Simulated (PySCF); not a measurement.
HISn, singlet, at a GFN2-xTB geometry (such geometries of metal compounds can be far from the true shape) (core potentials on I, Sn).

PySCF was given this input:
```python
from pyscf import gto, scf, dft, tdscf

mol = gto.M(
    atom='''
Sn    0.46083095    0.89762777    0.92624888
H     0.77207408    2.26352906   -0.32437039
I    -0.44931362   -0.88952674   -0.86769951
''',
    basis='def2-svp',
    ecp={'I': 'def2-svp', 'Sn': 'def2-svp'},
    verbose=3,
)

mf = dft.RKS(mol)
mf.xc = 'pbe'
mf.kernel()
td = mf.TDA()
td.nstates = 5
td.kernel()
td.analyze(verbose=3)
```

Task: Estimate the Mulliken (on the basis functions themselves) charges in atom order that PBE/def2-SVP, TDA in PySCF returns for this input.

Result: Sn1 0.32, H2 -0.12, I3 -0.20

Task: Predict the excitation energies found from PBE/def2-SVP, TDA.

Result: 2.15, 3.22, 3.70, 4.00, 4.42 eV

Task: What is the computed nuclear repulsion energy (PBE/def2-SVP, TDA)?

Result: 118.2252 Eh

Task: Give the HOMO energy at the level PBE/def2-SVP, TDA.

Result: -5.66 eV

Task: Give the dipole moment at the level PBE/def2-SVP, TDA.

Result: 1.88 D
